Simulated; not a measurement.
The numbers below are computed, except where a source is named.
Md I, 101 electrons, occupied as [Rn] 5f13 7s2.

Level of theory: scalar-relativistic Kohn-Sham, PBEsol, spin-unpolarised, spherical densities, finite nucleus; Fermi nuclear charge, rms radius 5.89 fm (estimated from 0.836 A^(1/3) + 0.57 fm) (a radial shooting solver on a logarithmic mesh with Libxc functionals).

Energy parts (hartree):
total: -35600.2268
kinetic: 43734.0911
electron-nucleus: -91865.3087
Hartree: 13083.7978
exchange-correlation: -552.8070

Orbitals (lengths in bohr, moments of r in powers of bohr; <r^-3> diverges for s and p1/2; r(max) is where P^2 peaks; r(90%) holds 90 % of the orbital's charge):
orbital  occ.  eigenvalue (hartree)  r(90%)      <r^2>    r(max)  <r^-3>
1s          2             -5371.435  0.0221  0.0001989  0.006778       -
2s          2             -1042.246  0.0778   0.002932   0.04155       -
2p          6             -833.9899  0.0779   0.002775   0.03660   71430
3s          2             -270.6850   0.189    0.01884    0.1185       -
3p          6             -214.0750   0.202    0.02106    0.1237   17980
3d         10             -171.8393   0.190    0.01770    0.1016    1817
4s          2             -72.46550   0.393    0.08524    0.2627       -
4p          6             -54.04610   0.433     0.1024    0.2855    4965
4d         10             -37.95537   0.457     0.1106    0.2879   465.4
4f         14             -21.78217   0.459     0.1041    0.2457   107.7
5s          2             -16.67137   0.783     0.3455    0.5331       -
5p          6             -10.73725   0.897     0.4483    0.5981    1296
5d         10              -5.20040    1.06     0.6042    0.6660   102.1
5f         13              -0.20043    1.77      1.496    0.8043   12.21
6s          2              -2.27094    1.75      1.690     1.118       -
6p          6              -0.93197    2.32      2.854     1.374   184.7
7s          2              -0.15081    5.65      16.43     3.153       -

The highest occupied level is 7s at -4.104 eV. The electron density at the nucleus is 1.494e+07 e/bohr^3 (large components only). Summed over all electrons, <r^2> = 85.94 bohr^2, which gives a Langevin (diamagnetic) susceptibility term of -68.1 x 10^-6 cm^3/mol. For comparison, the ionisation energy in NIST's Atomic Spectra Database is 6.6 eV (semi-empirical). In exact Kohn-Sham theory the highest level is minus the ionisation energy, but local and semilocal functionals leave it too shallow, through self-interaction and a potential that decays too fast; potentials with the right tail come closer. The density falls to 0.001 e/bohr^3 at r = 4.98 bohr.

Beside tabulated values, note that spin-unpolarised runs miss the spin-polarisation part of the exchange energy of open shells, and scalar-relativistic runs lack spin-orbit coupling.

Time and hardware: the run behind this took 2.8 s (wall time) on one thread (processor not recorded).
